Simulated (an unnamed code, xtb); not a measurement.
**Relative energy of two isomers of C4H3Cl2F**

Structure a is `F[C@@H]1C=C1C(Cl)Cl`, a singlet and structure b is `F[C@]1(Cl)C=C1CCl`, a singlet. Both are isolated molecules in the gas phase, relaxed with B3LYP/def2-SVP; each stands in its lowest conformer found.

a (Å):

```xyz
10

C     1.2972   -2.1026   -2.2427
C     1.1675   -0.8042   -1.5528
C     0.4713   -1.7984   -1.0616
C    -0.4513   -2.3415   -0.0510
Cl   -0.9288   -1.0939    1.1485
Cl   -1.8936   -3.0620   -0.8702
F     2.4529   -2.8398   -2.0781
H     0.8769   -2.3129   -3.2366
H     1.4767    0.2373   -1.4941
H     0.0170   -3.1603    0.5086
```

b (Å):

```xyz
10

C    -1.2249   -0.6130   -0.9311
C    -0.8330   -0.2283   -2.2772
C    -0.0162    0.1172   -1.3040
C     1.2018    0.7835   -0.8143
Cl   -2.5807    0.1769   -0.0510
Cl    2.1601    1.5399   -2.1391
F    -1.1638   -1.9113   -0.5135
H    -1.0788   -0.2188   -3.3372
H     1.8500    0.0615   -0.2955
H     0.9316    1.5716   -0.0947
```

Task: Which of the two would you expect CCSD(T)/def2-SVP + ΔMP2/def2-TZVPP electronic energies to favour?

Result: Structure b; the calculation gives E(b) − E(a) = −4.4 kcal/mol.

How the difference moves with the method:

```json
{"level": "GFN2-xTB", "geometry": "GFN2-xTB", "E(b) − E(a) (kcal/mol)": "−3.8", "departure from the last row (kcal/mol)": "+0.6", "job, with rough time for the two": "optimisation"}
{"level": "HF/STO-3G", "geometry": "GFN2-xTB", "E(b) − E(a) (kcal/mol)": "−12.6", "departure from the last row (kcal/mol)": "−8.2", "job, with rough time for the two": "single point, 0.92 s"}
{"level": "r2SCAN-D4/def2-SVP", "geometry": "GFN2-xTB", "E(b) − E(a) (kcal/mol)": "−6.4", "departure from the last row (kcal/mol)": "−2.1", "job, with rough time for the two": "single point, 5.1 s"}
{"level": "B3LYP/def2-SVP", "geometry": "B3LYP/def2-SVP", "E(b) − E(a) (kcal/mol)": "−6.0", "departure from the last row (kcal/mol)": "−1.7", "job, with rough time for the two": "optimisation, 61 s"}
{"level": "HF/def2-SVP", "geometry": "B3LYP/def2-SVP", "E(b) − E(a) (kcal/mol)": "−6.2", "departure from the last row (kcal/mol)": "−1.8", "job, with rough time for the two": "part of the CCSD(T) run"}
{"level": "MP2/def2-SVP", "geometry": "B3LYP/def2-SVP", "E(b) − E(a) (kcal/mol)": "−5.0", "departure from the last row (kcal/mol)": "−0.7", "job, with rough time for the two": "part of the CCSD(T) run"}
{"level": "CCSD(T)/def2-SVP", "geometry": "B3LYP/def2-SVP", "E(b) − E(a) (kcal/mol)": "−5.0", "departure from the last row (kcal/mol)": "−0.6", "job, with rough time for the two": "single point"}
{"level": "CCSD(T)/def2-SVP + ΔMP2/def2-TZVPP", "geometry": "B3LYP/def2-SVP", "E(b) − E(a) (kcal/mol)": "−4.4", "departure from the last row (kcal/mol)": "", "job, with rough time for the two": "single point, 60 s"}
```

As drawn, both hold the same kinds of bond in the same numbers.

The levels shown agree on the order. The largest departure from CCSD(T)/def2-SVP + ΔMP2/def2-TZVPP is that of HF/STO-3G, 8.2 kcal/mol. The last row adds to CCSD(T) the change of the MP2 difference between the two basis sets, here +0.6 kcal/mol.

With thermal terms from frequencies at re-optimised GFN2-xTB minima (ideal gas, soft modes damped towards free rotors, one conformer each, 298.15 K, 1 atm): on the last row, ΔE + ΔZPE = −4.5, ΔH = −4.5, ΔG = −4.4 kcal/mol.

The correlated steps freeze 15 core orbitals. Run with the unnamed code, xtb 6.7.1; the last row on 2 threads of Intel(R) Xeon(R) Processor @ 2.70GHz on a shared host.
